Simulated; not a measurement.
Reaction (cleavage of the Si–Si bond): `O[SiH2][SiH2]Br` + `C=N` → `C=N[SiH2]Br` + `O[SiH3]`

Gas-phase electronic energies from the program, PBE0-D4/def2-TZVP geometries. CBS: MP2 limit from def2 TZ/QZ plus the TZ coupled-cluster correction, frozen cores. This one scheme is used for every species. DFT in def2-TZVPP. HSE06 is defined as in plane-wave codes. For Br outer-core shells are correlated without core-valence functions, which leaves a few kJ/mol of doubt a bond. Scalar relativity is left out up to krypton. Each species was taken in one conformer, which may not be the lowest.

```tsv
level	ΔE (kJ/mol)	difference from CCSD(T)/CBS
PBE-D4	-23.2	18.2
BLYP-D4	-37.5	3.9
r2SCAN-D4	-37.3	4.1
PBE0-D4	-28.7	12.7
ωB97M-V	-44.8	-3.4
PBE	-25.0	16.4
BLYP	-40.1	1.3
r2SCAN	-37.7	3.7
r2SCAN0	-40.2	1.2
HSE06	-30.5	10.9
RPA@PBE/def2-TZVPP	-42.7	-1.3
MP2/def2-SVP	-46.4	-5.0
CCSD(T)/def2-SVP	-37.0	4.4
SCS-MP2/def2-QZVPP	-53.6	-12.2
HF/CBS(def2)	-62.2	-20.8
CCSD/CBS(def2)	-43.1	-1.7
CCSD(T)/CBS	-41.4	0
```

Largest T1 diagnostic among the species: 0.012.

From PBE to PBE0 (25 % exact exchange), in def2-TZVPP and without D4, ΔE moves by −5.5 kJ/mol. Leaving LDA and LC-ωPBE aside and taking each functional with its dispersion term where it has one, the values, not all of them listed here, spread over 24.4 kJ/mol, from B2PLYP to PBE-D4.

CCSD(T)/CBS has its own doubt, a few kJ/mol and more with outer-core shells, so smaller differences from it don't rank the levels.

Wall-clock times of runs on species here (5 to 9 atoms): BLYP-D4/def2-TZVPP single point (4 runs), 0.9 to 1.6 s each; PBE0-D4/def2-TZVP vibrational analysis (4 runs), 11 s to 2 min each. They ran on 2 to 4 threads of Arm Neoverse V2 (where recorded). Some hosts were shared, and the program was a development build.
